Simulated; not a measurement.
Effect of the nuclear size on neutral dubnium, [Rn] 5f14 6d3 7s2. Method: Dirac Kohn-Sham, LDA (Slater exchange, Perdew-Wang correlation), spin-unpolarised, spherical densities, finite nucleus; open shells fill j = l - 1/2 first; Fermi nuclear charge, rms radius 5.96 fm; computed with a radial shooting solver on a logarithmic mesh with Libxc functionals. The rms radius is varied about that value; shifts are against it.

rms radius (fm)  total energy shift (eV)  density at nucleus (e/bohr^3)  1s1/2 shift (meV)  2s1/2 shift (meV)  6s1/2 shift (meV)  6p1/2 shift (meV)  7s1/2 shift (meV)  6d3/2 shift (meV)  7p1/2 (empty) shift (meV)
5.2805                              -282                      2.055e+07            -104000             -20400              -80.0              -4.66              -6.01               3.76                       1.03
5.4473                              -214                      2.005e+07             -78800             -15400              -60.6              -3.53              -4.55               2.85                      0.778
5.9599                                 0                      1.869e+07              0.000              0.000              0.000              0.000              0.000              0.000                      0.000
6.4486                               208                      1.757e+07              76600              15000               58.8               3.46               4.41              -2.77                     -0.754
7.2115                               539                       1.61e+07             199000              38800                152               9.04               11.4              -7.18                      -1.95

Slopes of the eigenvalues against <r^2> in GHz/fm^2, as finite differences over the two radii next to the reference (eigenvalue slopes, not the field-shift constants of lines): 1s1/2 3160000, 2s1/2 617000, 6s1/2 2420, 6p1/2 142, 7s1/2 182, 6d3/2 -114, 7p1/2 (empty) -31.1.

Time and hardware: 5 timed runs behind this took 0.22 to 0.23 s of wall time each (median 0.22 s), on one thread (processor not recorded).
